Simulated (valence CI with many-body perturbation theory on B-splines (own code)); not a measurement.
## Level structure of Hs⁴⁴⁺

Calculated by valence CI with perturbative core correlation (CI+MBPT): four valence electrons over a frozen Dirac-Fock core [Kr] 4d10 4f14, a basis of 11 s, 11 p, 10 d, 8 f, 5 g, 2 h functions for each j, with the one-electron correlation potential Σ1 (screened to all orders), the two-electron term Σ2, the three-electron term Σ3, Breit, model QED; selected single and double excitations, second order for the rest, scaled by the run's own slope (own B-spline code, finite nucleus).

No measured spectrum was set against this ion. As an estimate, large intervals hold to a few tenths of a per cent, small ones and those within an open d or f shell to about a per cent. The list stops below the first excitations out of the core. The start configuration was taken from a lighter ion of the sequence.

Levels 1 to 5 of 5, with energies above the lowest level, (5s^2 5p1/2^2) J=0. "Leading %" is the weight of the configuration and term that name the level; weights of strongly mixed levels are sums over their largest components and can fall short. In the jj column 3d3/2^4 stands for four electrons in 3d with j = 3/2. Lifetimes count E1, E2, E3, M1 and M2 decay at the calculated energies, and are blank where another channel may lead or the interval is too uncertain; long ones can be off by a factor of two.

```tsv
No.	Configuration	Term	J	E (cm⁻¹)	Leading %	g	Lifetime	Leading jj
1	5s2 5p2	3P	0	0	68			5s^2 5p1/2^2 (100 %)
2	5s2 5p2	3P	1	1668000	100	1.497	20.2 ns	5s^2 5p1/2 5p3/2 (100 %)
3	5s2 5p2	1D	2	1694900	65	1.167	67.1 ns	5s^2 5p1/2 5p3/2 (100 %)
4	5s 5p3	3P°	2	2497500	48	1.520	23.0 ps	5s 5p1/2^2 5p3/2 (99 %)
5	5s 5p3	3D°	1	2587800	31	1.126	511 fs	5s 5p1/2^2 5p3/2 (97 %)
```

The ionisation energy to 5s2 5p 2P°_1/2 of the next ion comes out as 1965.7 eV. All 5 levels together are meant to be complete up to 2751400 cm⁻¹.

Run time: the run behind this took 80 s on one thread of Intel Xeon Platinum 8488C (Sapphire Rapids). The host was shared with other jobs, which can slow a run.
